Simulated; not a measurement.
Species: Ce44+. Configuration: [Ne] 3s2 3p2.

Calculated with a radial shooting solver on a logarithmic mesh with Libxc functionals: Dirac Kohn-Sham, PW91, spin-unpolarised, spherical densities, finite nucleus; open shells fill j = l - 1/2 first; Fermi nuclear charge, rms radius 4.8771 fm.

Energy parts (hartree):
total: -7052.7713
kinetic: 7681.1773
electron-nucleus: -15447.8946
Hartree: 830.3913
exchange-correlation: -116.4453

Orbitals (lengths in bohr, moments of r in powers of bohr; r(max) is where P^2 peaks):
orbital	occ.	eigenvalue (hartree)	r(max)	small-component weight
1s1/2	2	-1584.364	0.01574	4.61e-02
2s1/2	2	-337.3000	0.08861	1.03e-02
2p1/2	2	-325.4931	0.06745	1.03e-02
2p3/2	4	-308.5896	0.07259	9.69e-03
3s1/2	2	-134.1119	0.2382	3.94e-03
3p1/2	2	-129.8577	0.2233	3.88e-03
3p3/2	0	-125.5360	0.2325	3.74e-03

The highest occupied level is 3p1/2 at -3533.6 eV. The electron density at the nucleus is 3.845e+05 e/bohr^3.

Cost: the run behind this took 0.04 s on one thread (processor not recorded).
